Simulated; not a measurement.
Results of a calculation; reference values are marked as such.
The nobelium ion No66+, configuration [Kr] (the NIST ground configuration). Level of theory: scalar-relativistic Kohn-Sham, exchange-only LDA, spin-polarised, spherical densities, point nucleus (a radial shooting solver on a logarithmic mesh with Libxc functionals).

Normalised radial functions P(r) = r R(r), r in bohr:

```
   r/bohr * 3d, o 4p (the largest magnitude, 3.01, reaches the edge; | marks zero, & curves that meet)
0.0009966                             &
 0.001429                             &
 0.002031                             *o
 0.002888                             *o
 0.004107                             * o
 0.005886                             *  o
  0.00837                             *   o
   0.0119                             |*    o
  0.01692                             | *     o
  0.02426                             |    *    o
  0.03449                             |       o*
  0.04904                             | o             *
  0.06973                     o       |                      *
  0.09995                o            |                          *
   0.1421                          o  |                     *
   0.2021                             |           *  o
   0.2873                             |  *                o
   0.4118                             *        o
   0.5856                             *o
   0.8327                             &
```

3d: eigenvalue -8794.5 eV, 0 radial nodes, <r> = 0.119 bohr, 90 % of the charge inside 0.183 bohr. 4p: eigenvalue -4949.0 eV, 2 radial nodes at r = 0.0523, 0.152 bohr, <r> = 0.264 bohr, 90 % of the charge inside 0.376 bohr.

The run behind this took 0.2 s on one thread (processor not recorded).
